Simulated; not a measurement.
Results of a calculation; reference values are marked as such.
Sg+, 105 electrons, occupied as [Rn] 5f14 6d3 7s2.

Level of theory: scalar-relativistic Kohn-Sham, r2SCAN, spin-polarised, spherical densities, finite nucleus; open shells are filled with parallel spins first (spin-orbit coupling, left out, can overturn this in heavy ions); meta-GGA in the generalised Kohn-Sham scheme; Fermi nuclear charge, rms radius 5.97 fm (estimated from 0.836 A^(1/3) + 0.57 fm) (a radial shooting solver on a logarithmic mesh with Libxc functionals).

Energy parts (eV):
| part | energy |
|---|---|
| total | -1100951.47 |
| kinetic | 1394894.57 |
| electron-nucleus | -2877549.36 |
| Hartree | 398405.53 |
| exchange-correlation | -16702.20 |

Orbitals (lengths in bohr, moments of r in powers of bohr):
| orbital | occ. | eigenvalue (eV) | <1/r> | <r> |
|---|---|---|---|---|
| 1s up | 1 | -165879.5 | 163.2 | 0.01087 |
| 1s down | 1 | -165879.5 | 163.2 | 0.01087 |
| 2s up | 1 | -32929.79 | 38.59 | 0.04557 |
| 2s down | 1 | -32929.69 | 38.59 | 0.04557 |
| 2p up | 3 | -25665.25 | 29.10 | 0.04465 |
| 2p down | 3 | -25665.16 | 29.10 | 0.04465 |
| 3s up | 1 | -8705.879 | 13.95 | 0.1183 |
| 3s down | 1 | -8705.877 | 13.95 | 0.1183 |
| 3p up | 3 | -6745.071 | 11.36 | 0.1262 |
| 3p down | 3 | -6745.066 | 11.36 | 0.1262 |
| 3d up | 5 | -5407.155 | 10.31 | 0.1160 |
| 3d down | 5 | -5407.106 | 10.31 | 0.1160 |
| 4s up | 1 | -2417.760 | 6.107 | 0.2529 |
| 4s down | 1 | -2417.703 | 6.107 | 0.2529 |
| 4p up | 3 | -1780.187 | 5.123 | 0.2792 |
| 4p down | 3 | -1780.149 | 5.123 | 0.2792 |
| 4d up | 5 | -1267.914 | 4.600 | 0.2884 |
| 4d down | 5 | -1267.858 | 4.600 | 0.2884 |
| 4f up | 7 | -771.2973 | 4.249 | 0.2763 |
| 4f down | 7 | -771.2401 | 4.249 | 0.2763 |
| 5s up | 1 | -594.2271 | 2.846 | 0.5077 |
| 5s down | 1 | -594.0397 | 2.846 | 0.5077 |
| 5p up | 3 | -387.4443 | 2.381 | 0.5803 |
| 5p down | 3 | -387.3030 | 2.380 | 0.5804 |
| 5d up | 5 | -206.1571 | 2.020 | 0.6620 |
| 5d down | 5 | -206.0531 | 2.019 | 0.6620 |
| 5f up | 7 | -39.6309 | 1.520 | 0.8636 |
| 5f down | 7 | -39.2752 | 1.528 | 0.8569 |
| 6s up | 1 | -101.6848 | 1.238 | 1.087 |
| 6s down | 1 | -100.9797 | 1.248 | 1.080 |
| 6p up | 3 | -51.2523 | 0.9449 | 1.375 |
| 6p down | 3 | -49.4796 | 0.9600 | 1.357 |
| 6d up | 3 | -12.8617 | 0.6014 | 2.122 |
| 6d down | 0 | -10.3951 | 0.5913 | 2.187 |
| 7s up | 1 | -15.1332 | 0.4631 | 2.735 |
| 7s down | 1 | -13.3280 | 0.4342 | 2.885 |

The highest occupied level is 6d up at -12.862 eV. Summed over all electrons, <r^2> = 71.90 bohr^2, which gives a Langevin (diamagnetic) susceptibility term of -56.9 x 10^-6 cm^3/mol. The density falls to 0.001 e/bohr^3 at r = 4.44 bohr. The spin density at the nucleus is 49.2 e/bohr^3 (1s 0.8, 2s -6.9, 3s 3.7, 4s 7.0, 5s 1.1, 6s -123.0, 7s 166.4). Spin moment in Bohr magnetons: 3.

Timing: the run behind this took 0.37 s (wall time) on one thread (processor not recorded).
